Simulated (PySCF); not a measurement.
**What settings do to a single point of [Hg2H3]−**

The sound run of [Hg2H3]− (singlet) uses PySCF 2.14.0, RKS TPSS, Hg def2-SVP with ECP60, H def2-SVP; non-relativistic Hamiltonian with scalar-relativistic core potentials where named; density fitting; no spin-orbit coupling, grid (50, 194), threshold 1e-8 Eh and 55 cycles, at the relaxed geometry:

```xyz
5

Hg    0.0000    0.0000    2.3428
Hg    0.0000    0.0000   -0.7753
H     1.7872    0.0000   -0.7712
H    -0.8936    1.5478   -0.7712
H    -0.8936   -1.5478   -0.7712
```

There Hg1 has a Mulliken charge of -0.06 e and the dipole about the centre of mass is 5.45 D. Each run below changes one thing and starts from free metal ions and neutral atoms unless it says otherwise; with 55 cycles, smearing, a level shift and second-order steps follow where DIIS fails, and their cycles count. Energy shifts count from the sound run.

| change | outcome | cycles | energy shift (eV) | largest force component (eV/Å) | charge on Hg1 (e) | dipole about the centre of mass (D) |
| --- | --- | --- | --- | --- | --- | --- |
| charge changed by -3, spin kept, limit 99 cycles | refused | – | – | – | – | – |
| start from a density of up to 30 smeared cycles (not counted) | converged | 8 | 0.0000 | 0.00 | -0.06 | 5.45 |
| all coordinates × 1.12 | converged | 14 | 0.47 | 1.18 | -0.04 | 6.74 |
| spin (2S) set to 3, limit 74 cycles | refused | – | – | – | – | – |

Question: How does the run with this change end: threshold 1e-06?

Answer: outcome converged, cycles 11, energy shift (eV) 0.0000, largest force component (eV/Å) 0.00, charge on Hg1 (e) -0.06, dipole about the centre of mass (D) 5.45.

Forces carry noise of the integration grid, about 0.01 to 0.03 eV/Å.

No frequency check is given that shows the relaxed geometry to be a minimum.

Run times: 5 of the runs behind this (PySCF; inputs of 5 atoms) took 2.2 to 32 s of wall time each (median 2.8 s), on 2 threads of Arm Neoverse V2. The hosts were shared, so the times are rough.
